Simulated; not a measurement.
In(OMe2)H3 (C₂H₉InO), relaxed as a singlet with RKS r2SCAN-D4/def2-SVP, starting from the GFN2-xTB geometry. Force threshold 0.02 eV/Å.

In the def2 sets In takes a core potential; there is no spin–orbit coupling.

Start:

```xyz
13

In   -1.658   -1.176    0.253
O    -0.023    0.463   -0.302
C     1.022   -0.049   -1.103
C     0.447    1.167    0.829
H     0.550   -0.597   -1.919
H     1.661   -0.731   -0.531
H     1.627    0.771   -1.505
H     1.066    0.526    1.465
H     1.026    2.043    0.515
H    -0.434    1.485    1.387
H    -2.721   -0.124    1.054
H    -0.578   -2.103    1.191
H    -1.985   -1.674   -1.336
```

```json
{"step": "1", "energy (eV)": "-9436.5095", "largest force component (eV/Å)": "0.504", "SCF passes": "15"}
{"step": "2", "energy (eV)": "-9436.5484", "largest force component (eV/Å)": "0.166", "SCF passes": "18"}
{"step": "3", "energy (eV)": "-9436.5561", "largest force component (eV/Å)": "0.066", "SCF passes": "19"}
{"step": "4", "energy (eV)": "-9436.5567", "largest force component (eV/Å)": "0.020", "SCF passes": "19"}
{"step": "5", "energy (eV)": "-9436.5572", "largest force component (eV/Å)": "0.030", "SCF passes": "19"}
{"step": "6", "energy (eV)": "-9436.5575", "largest force component (eV/Å)": "0.037", "SCF passes": "19"}
{"step": "7", "energy (eV)": "-9436.5577", "largest force component (eV/Å)": "0.022", "SCF passes": "19"}
{"step": "8", "energy (eV)": "-9436.5578", "largest force component (eV/Å)": "0.005", "SCF passes": "19"}
```

Force components are those of the run's own axes.

End:

Cartesian coordinates in Å:
```
In -1.702 -1.201 0.254
O -0.006 0.384 -0.246
C 1.036 -0.057 -1.103
C 0.458 1.172 0.841
H 0.571 -0.635 -1.912
H 1.754 -0.697 -0.557
H 1.570 0.811 -1.528
H 1.147 0.594 1.484
H 0.977 2.070 0.462
H -0.422 1.475 1.423
H -2.740 -0.064 1.059
H -0.656 -2.205 1.222
H -1.986 -1.647 -1.400
```

By distances, no bond broke or formed. The bond that changes most is In1–H11, from 1.70 to 1.74 Å (atoms count from 1).

No frequencies were taken in this run, so the end may be a saddle point.

It took 9.5 s on 4 threads of Intel Xeon on a shared host.
